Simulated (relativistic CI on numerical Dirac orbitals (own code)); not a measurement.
# Line list: Forbidden lines, Lr¹¹⁺

Computed by Dirac-Coulomb-Breit CI, separate exchange-only KLI orbitals for each configuration, a model potential for QED, unscaled Slater integrals (own radial code, finite nucleus).

Configuration list (outside the closed core [Xe] 4f14 5d10 6p6): 5f6 6s2, 5f8, 5f7 6s, 5f5 6s2 7s, 5f4 6s2 7s2, 5f5 6s2 8s, 5f6 7s2. Levels of other configurations are missing.

| λ vac (Å) | Lower | Upper | Type | A (s⁻¹) | gf | Branching (%) |
| --- | --- | --- | --- | --- | --- | --- |
| 2067.2 | 5f6 6s2 7F_2 [3] | 5f6 6s2 5G_2 [23] | M1 | 1.13e+02 | 3.63e-07 | 19.3 |
| 2232.3 | 5f6 6s2 7F_3 [4] | 5f6 6s2 5D_3 [25] | M1 | 8.05e+01 | 4.21e-07 | 10.4 |
| 2417.2 | 5f6 6s2 7F_1 [2] | 5f6 6s2 3F_2 [11] | M1 | 4.23e+02 | 1.85e-06 | 76.9 |
| 2436.9 | 5f6 6s2 7F_3 [4] | 5f6 6s2 5G_2 [23] | M1 | 3.26e+02 | 1.45e-06 | 55.7 |
| 2540.1 | 5f6 6s2 7F_4 [5] | 5f6 6s2 5D_3 [25] | M1 | 6.42e+02 | 4.35e-06 | 83.2 |
| 2953.6 | 5f6 6s2 7F_2 [3] | 5f6 6s2 3G_3 [12] | M1 | 2.47e+02 | 2.26e-06 | 61.2 |
| 3071.9 | 5f6 6s2 5G_6 [6] | 5f6 6s2 5G_5 [22] | M1 | 2.10e+02 | 3.26e-06 | 93.2 |
| 3212.5 | 5f6 6s2 7F_3 [4] | 5f6 6s2 5D_2 [16] | M1 | 3.62e+02 | 2.80e-06 | 80.8 |
| 3237.7 | 5f6 6s2 7F_2 [3] | 5f6 6s2 3F_2 [11] | M1 | 1.26e+02 | 9.90e-07 | 22.9 |
| 3297.6 | 5f6 6s2 7F_3 [4] | 5f6 6s2 3H_4 [14] | M1 | 1.33e+02 | 1.96e-06 | 40.1 |
| 3595.7 | 5f6 6s2 7F_2 [3] | 5f6 6s2 7F_1 [10] | M1 | 6.36e+02 | 3.70e-06 | 85.9 |
| 3771.1 | 5f6 6s2 7F_3 [4] | 5f6 6s2 3G_3 [12] | M1 | 1.55e+02 | 2.31e-06 | 38.3 |
| 3991.6 | 5f6 6s2 7F_1 [2] | 5f6 6s2 7F_0 [7] | M1 | 1.01e+03 | 2.42e-06 | 100.0 |
| 4016.5 | 5f6 6s2 7F_4 [5] | 5f6 6s2 3H_4 [14] | M1 | 1.97e+02 | 4.30e-06 | 59.4 |
| 4046.0 | 5f6 6s2 7F_4 [5] | 5f6 6s2 3I_5 [13] | M1 | 6.87e+01 | 1.86e-06 | 20.6 |
| 4188.6 | 5f6 6s2 5G_6 [6] | 5f6 6s2 5L_7 [15] | M1 | 1.46e+02 | 5.77e-06 | 81.1 |
| 4688.6 | 5f6 6s2 7F_5 [8] | 5f6 6s2 3I_5 [13] | M1 | 2.05e+02 | 7.44e-06 | 61.5 |
| 5586.2 | 5f6 6s2 7F_6 [9] | 5f6 6s2 5L_6 [17] | M1 | 2.83e+02 | 1.72e-05 | 89.4 |
| 7119.7 | 5f6 6s2 5D_0 [1] | 5f6 6s2 7F_1 [2] | M1 | 1.50e+02 | 3.42e-06 | 100.0 |
| 7918.0 | 5f6 6s2 5G_6 [6] | 5f6 6s2 7F_6 [9] | M1 | 1.18e+02 | 1.44e-05 | 92.1 |

Terms are leading LS components. Brackets give the number of a level in order of energy, since labels repeat. The list gives strong lines, with weight on those to low levels, among the lowest 200 of 2438 levels, so that lines to higher ones, which can be the strongest, are missing. Levels whose partners in the same complex of configurations lie outside the list can be far off, and so can their lines. Rates are taken at the computed energies, electric ones in the length gauge.

At this charge energies of transitions that change n are usually good to better than 1 %, and those within a shell (Δn = 0) to a few per cent. Terms inside the open d or f shell come out 10 to 20 % too wide with unscaled integrals. Levels and lines within the n = 5 or 6 shells can be off by up to 10 % or somewhat more, and those that change n by about 2 %, since core polarisation is missing.

LS names give the leading component of a level, which can be under half, so a name can repeat, a term be missing and a line seem to break the LS rules.

Time and hardware: the calculation behind this needed 1.4 s of wall time on one thread (processor not recorded).
